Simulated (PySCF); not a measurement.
Effect of structural changes

Level of theory: TDDFT CAM-B3LYP/def2-TZVPD excited states, vertical, gas phase (PySCF). Geometry: PBE0-D3(BJ)/def2-TZVP.

Each molecule in one low-energy conformer.

Task: How does the largest two-photon cross section among the few lowest singlets (linear parallel light, single beam, Lorentzian half width 0.1 eV, states within 0.08 eV summed) change along this series?
- N#CCC1CC1 (H on C replaced by CH2CN)
- OB(O)C1CC1 (H on C replaced by B(OH)2)
- OCC1CC1 (H on C replaced by CH2OH)
- NC(=O)C1CC1 (H on C replaced by CONH2)
- O=C(O)C1CC1 (H on C replaced by COOH)
- ClCC1CC1 (H on C replaced by CH2Cl)
- COC1CC1 (H on C replaced by OCH3)

Result: 
| molecule | S1 (eV) | f(S1) | largest σ (GM) | at photon λ (nm) |
| --- | --- | --- | --- | --- |
| N#CCC1CC1 | 7.72 | 0.000 | 0.8 | 307 |
| OB(O)C1CC1 | 7.47 | 0.000 | 1.1 | 332 |
| OCC1CC1 | 6.88 | 0.010 | 1.5 | 317 |
| NC(=O)C1CC1 | 5.88 | 0.000 | 1.6 | 358 |
| O=C(O)C1CC1 | 6.05 | 0.000 | 3.0 | 336 |
| ClCC1CC1 | 7.22 | 0.004 | 1.0 | 316 |
| COC1CC1 | 6.85 | 0.013 | 1.2 | 317 |

The largest two-photon cross section among the few lowest singlets (linear parallel light, single beam, Lorentzian half width 0.1 eV, states within 0.08 eV summed) is lowest for N#CCC1CC1 and highest for O=C(O)C1CC1.

Timing: 7 timed runs behind this (inputs of 12 to 13 atoms) took 37 to 61 s of wall time each (median 47 s), on one thread of various AMD EPYC, Arm Neoverse and Intel Xeon processors. The hosts were shared with other jobs, which can slow a run.
